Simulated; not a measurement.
`C[C](F)(F)[GeH3]` and `CC(F)(F)[SeH]` differ in one atom or group.

PBE0-D4/def2-TZVP geometries, multiplicity 1. Each molecule was computed in one conformer, which needn't be the lowest.

Scalar relativity is left out up to krypton.

```csv
property,`C[C](F)(F)[GeH3]`
size of the dipole moment (PBE/def2-TZVPP) / D,1.84
HOMO energy (PBE0/def2-TZVPP) / eV,-8.34
LUMO energy (B3LYP/def2-TZVPP) / eV,0.33
HOMO–LUMO gap (PBE0/def2-TZVPP) / eV,8.95
LUMO energy (PBE0/def2-TZVPP) / eV,0.62
size of the dipole moment (ωB97M-V/def2-TZVPP) / D,2.03
```

Question: Give the same properties after the change, and the shifts. (Estimate.)

Answer: the program gave:
```json
{"property": "size of the dipole moment (PBE/def2-TZVPP) / D", "`CC(F)(F)[SeH]`": "2.14", "shift": "0.30"}
{"property": "HOMO energy (PBE0/def2-TZVPP) / eV", "`CC(F)(F)[SeH]`": "-7.15", "shift": "1.19"}
{"property": "LUMO energy (B3LYP/def2-TZVPP) / eV", "`CC(F)(F)[SeH]`": "-0.74", "shift": "-1.07"}
{"property": "HOMO–LUMO gap (PBE0/def2-TZVPP) / eV", "`CC(F)(F)[SeH]`": "6.69", "shift": "-2.26"}
{"property": "LUMO energy (PBE0/def2-TZVPP) / eV", "`CC(F)(F)[SeH]`": "-0.46", "shift": "-1.08"}
{"property": "size of the dipole moment (ωB97M-V/def2-TZVPP) / D", "`CC(F)(F)[SeH]`": "2.26", "shift": "0.23"}
```

With PBE0 the HOMO rises by 1.19 eV and the LUMO falls by 1.08 eV, so the gap narrows by about 2.27 eV. PBE moves the HOMO by 0.98 eV and ωB97M-V by 1.20 eV. Dipoles are sizes alone; their direction can turn.

B3LYP here is the variant with VWN-RPA as its local correlation; programs differ in this.

Spin–orbit coupling is left out; it splits and shifts lone-pair levels of the heavy atoms by tenths of an eV.

Positive LUMOs are unbound, so they and the gaps depend on the basis.

Wall-clock times of runs on species here (9 to 11 atoms): PBE0-D4/def2-TZVPP single point (2 runs), 2 to 3.6 s each; B97M-V/def2-TZVPP single point, 3.9 s; wB97M-V/def2-TZVPP single point (2 runs), 6 to 13 s each; PBE0-D4/def2-TZVP relaxation (2 runs), 19 to 30 s each; PBE0-D4/def2-TZVP vibrational analysis, 83 s. They ran on 4 threads of Arm Neoverse V2 or Intel Xeon Platinum 8581C. The hosts were shared, so the times are rough. The program was a development build.
